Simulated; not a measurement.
Reactions of `N=C(Cl)BN`.

Program: an electronic-structure code. Geometries: PBE0-D4/def2-TZVP. ΔE: electronic, gas phase. CBS: MP2 limit from def2 TZ/QZ plus the TZ coupled-cluster correction, frozen cores. This one scheme is used for every species. Functionals use def2-TZVPP. For Br, Se outer-core shells are correlated without core-valence functions, which leaves a few kJ/mol of doubt a bond. Scalar relativity is left out up to krypton. Each species was taken in one conformer, which may not be the lowest.

```
                                       reaction  CCSD(T)/CBS(def2) (kJ/mol)
`N=C(Cl)BN` + `O[SiH3]` → `NBO[SiH3]` + `N=CCl`                           ?
            `N=C(Cl)BN` + NH₃ → `NBN` + `N=CCl`                         -53
       `N=C(Cl)BN` + H₂Se → `NB[SeH]` + `N=CCl`                         -28
      `N=C(Cl)BN` + `N=CO` → `N=COBN` + `N=CCl`                         -68
         `N=C(Cl)BN` + HBr → `N=C(Cl)Br` + `BN`                          87
```

**Question.** Fill in the missing values. (Estimate.)

**Answer.** The calculation gave: `N=C(Cl)BN` + `O[SiH3]` → `NBO[SiH3]` + `N=CCl`: -84.6 kJ/mol.

Largest T1 diagnostic: 0.014, for `N=COBN`.

Wall-clock times of runs on species here (2 to 10 atoms): PBE0-D4/def2-TZVPP single point (13 runs), 0.46 to 4.6 s each; PBE0-D4/def2-TZVP vibrational analysis (13 runs), 3.5 s to 3.2 min each. They ran on 2 threads of various AMD EPYC and Arm Neoverse processors (where recorded). Some hosts were shared, and the program was a development build.
